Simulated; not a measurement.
input.yaml

```yaml
crystal:
  periodic: [false, false, false]
  atoms:
    - { symbol: Ge, position_ang: [0.0, 0.0, 0.0] }
    - { symbol: F, position_ang: [0.0, 0.0, 1.93] }
    - { symbol: Cl, position_ang: [2.0935, 0.0, -0.7393] }
    - { symbol: H, position_ang: [-0.73, 1.2648, -0.5162] }
    - { symbol: H, position_ang: [-0.73, -1.2648, -0.5162] }
    - { symbol: H, position_ang: [0.0, 0.0, 3.15] }
magnetization:
  spin_polarized: true
  initial_magnetization: 1
basis:
  gaussian: { orbitals: def2-SVP }
hamiltonian:
  xc: pbe
relax:
  f_tol: 0.15
  max_steps: 25
  restrain:
    - { distance: [1, 5], at: 0.92, k: 30.0 }
    - { distance: [0, 1], at: 2.88, k: 30.0 }
```

Command:

```bash
$ dft run input.yaml --threads 2 --pin off --max-ram 3072MiB --backend cpu --events-out ev --progress --plain --runs-dir out
```

Hardware: 2 threads of AMD EPYC 7R43 64-Core Processor (Zen 3), on a shared host.

Q: Roughly how long does this run take, and how much memory?

A: 22 s, with a peak of 0.18 GiB, for 17 ionic steps.
